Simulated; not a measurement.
The same ligand exchange along the group Mg, Zn, Cd.

Isolated molecules relaxed with PBE0-D4/def2-TZVP; ΔE leaves out vibrations. CBS: MP2 limit from def2 TZ/QZ plus the TZ coupled-cluster correction, frozen cores. This one scheme is used for every species. Functionals use def2-TZVPP. Elements past krypton have def2 core potentials. For Br, Cd, Mg outer-core shells are correlated without core-valence functions, which leaves a few kJ/mol of doubt a bond. Scalar relativity is left out up to krypton. One conformer a species, not always the lowest.

| reaction | CCSD(T)/CBS(def2) (kJ/mol) |
| --- | --- |
| `[NH2][Mg][NH2]` + HBr → `[NH2][Mg][Br]` + NH₃ | -156 |
| `[NH2][Zn][NH2]` + HBr → `[NH2][Zn][Br]` + NH₃ | -138 |
| `[NH2][Cd][NH2]` + HBr → `[NH2][Cd][Br]` + NH₃ | ? |

Problem. Fill in the missing values. (Best estimate.)

Solution. The program gave: `[NH2][Cd][NH2]` + HBr → `[NH2][Cd][Br]` + NH₃: -159.5 kJ/mol.

Largest T1 diagnostic: 0.015, for `[NH2][Zn][NH2]`.

Wall-clock times of runs on species here: PBE0-D4/def2-TZVP vibrational analysis (8 runs), 3.5 to 88 s each. They ran on 2 to 4 threads of AMD EPYC 7R13 or Arm Neoverse V2 (where recorded). Some shared hosts; development build.
